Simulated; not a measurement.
Values are calculated unless marked as measured or tabulated.
Am LXXIX, configuration [Ne] 3s2 3p5.

Code: a radial shooting solver on a logarithmic mesh with Libxc functionals. Model: Dirac Kohn-Sham, exchange-only PBE, spin-unpolarised, spherical densities, finite nucleus; open shells fill j = l - 1/2 first; Fermi nuclear charge, rms radius 5.9048 fm.

Energy parts (eV):
part                   energy
total              -617244.19
kinetic             811298.44
electron-nucleus  -1475028.12
Hartree              53184.26
exchange             -6698.78

Orbitals (lengths in bohr, moments of r in powers of bohr; <r^-3> diverges for s and p1/2):
orbital  occ.  eigenvalue (eV)  <r^-3>      <r^2>  small-component weight
1s1/2       2        -132225.1       -  0.0002390                1.37e-01
2s1/2       2        -30570.02       -   0.003441                3.30e-02
2p1/2       2        -29854.88       -   0.002347                3.31e-02
2p3/2       4        -25284.09   40580   0.003457                2.78e-02
3s1/2       2        -12089.22       -    0.02013                1.28e-02
3p1/2       2        -11818.27       -    0.01773                1.27e-02
3p3/2       3        -10591.45   11990    0.02236                1.13e-02

The highest occupied level is 3p3/2 at -10591.5 eV. The density falls to 0.001 e/bohr^3 at r = 0.44 bohr. For comparison, the ionisation energy in NIST's Atomic Spectra Database is 10650 eV (theoretical). In exact Kohn-Sham theory the highest level is minus the ionisation energy; the functional's error, spin-orbit coupling or QED terms that a run lacks, the filling of open shells and the uncertainty of a tabulated value can all part the two. Summed over all electrons, <r^2> = 0.1687 bohr^2, which gives a Langevin (diamagnetic) susceptibility term of -0.134 x 10^-6 cm^3/mol. The electron density at the nucleus is 7.839e+06 e/bohr^3.

Beside tabulated values, note that spin-unpolarised runs miss the spin-polarisation part of the exchange energy of open shells.

Time and hardware: the run behind this took 0.05 s on one thread (processor not recorded).
